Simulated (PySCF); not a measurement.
How good is the calculation?

Atoms are numbered as in `[O:1]=[N+:2]([O-:3])[c:4]1[cH:5][cH:6][cH:7][cH:8][c:9]1[Cl:10]` (H(Xn): hydrogen on atom n).

Theoretical values (PySCF 2.14.0 with density-fitted response routines): σ from GIAO-B3LYP/pcSseg-1, PBE0-D3(BJ)/def2-SVP geometry. Gas phase, equivalent nuclei averaged, relativity neglected, a single conformation.

Reference values: measured (solution, CDCl3; Viesser, Ducati, Tormena, Autschbach, PCCP 2018 (ESI)).
```
atoms  quantity  reference  computed  computed, scaled
   C9     δ 13C      127.3     143.0             137.0
```

Reference values: measured (solution, DMSO-d6; Viesser, Ducati, Tormena, Autschbach, PCCP 2018 (ESI)).
| atoms | quantity | reference | computed | computed, scaled |
| --- | --- | --- | --- | --- |
| C9 | δ 13C | 124.8 | 143.0 | 137.0 |

Computed shifts are σ(ref) − σ with the named reference compound (TMS for H and C) calculated as an isolated molecule at the same level. The measured values may be among those fitted. Scaled to experiment by linear calibration (H and C: mostly CDCl3 data, vs TMS): 13C (scatter 1.1 ppm rms, 1.5 ppm with the 1 outlier that the fit left out). Occasional misses reach two or three times the rms, and more in compound classes unlike the fitted ones.

**Question.** How far are the unscaled 13C shifts from the references?

**Answer.** Mean signed difference +16.95 ppm, mean absolute 16.95 ppm over 2 comparisons; the largest is +18.2 ppm at C9 (aromatic carbon bearing chlorine).

Carbons that carry Cl, above all several Cl atoms, come out too deshielded, partly because spin–orbit coupling is missing.

Timing: the B3LYP/pcSseg-1 NMR shielding run behind this (14 atoms in its input) took 27 s of wall time on one thread of Arm Neoverse V1, with a peak memory of 1.2 GiB. The host was shared with other jobs, which can slow a run.
